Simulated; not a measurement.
All-electron atom: Pu75+ in [Ar] 3d1 (the NIST ground configuration).

All-electron calculation, scalar-relativistic Kohn-Sham, SCAN, spin-polarised, spherical densities, finite nucleus; open shells are filled with parallel spins first (spin-orbit coupling, left out, can overturn this in heavy ions); meta-GGA in the generalised Kohn-Sham scheme; Fermi nuclear charge, rms radius 5.8948 fm. Program: a radial shooting solver on a logarithmic mesh with Libxc functionals.

Energy parts (hartree):
part                       energy
total                 -22735.9986
kinetic                28037.1945
electron-nucleus      -52679.4167
Hartree                 2158.3593
exchange-correlation    -252.1357

Orbitals (lengths in bohr, moments of r in powers of bohr; r(90%) holds 90 % of the orbital's charge):
orbital,occ.,eigenvalue (hartree),r(90%),<r>,<r^2>
1s up,1,-4731.940,0.0245,0.01322,0.0002463
1s down,1,-4731.930,0.0245,0.01322,0.0002463
2s up,1,-1080.112,0.0860,0.05510,0.003613
2s down,1,-1079.727,0.0860,0.05508,0.003611
2p up,3,-931.9750,0.0842,0.05151,0.003248
2p down,3,-931.6463,0.0841,0.05149,0.003245
3s up,1,-420.9700,0.199,0.1360,0.02113
3s down,1,-420.5051,0.199,0.1360,0.02116
3p up,3,-378.4791,0.205,0.1381,0.02209
3p down,3,-378.0306,0.205,0.1382,0.02212
3d up,1,-348.6397,0.188,0.1236,0.01763

The highest occupied level is 3d up at -9487.0 eV. For comparison, the ionisation energy in NIST's Atomic Spectra Database is 9700 eV (theoretical). In exact Kohn-Sham theory the highest level is minus the ionisation energy; the functional's error, spin-orbit coupling or QED terms that a run lacks, the filling of open shells and the uncertainty of a tabulated value can all part the two.

Empty levels of this run are not shown, since the potential may be unsettled where no density lies.

The calculation behind this took 0.13 s of wall time on one thread (processor not recorded).
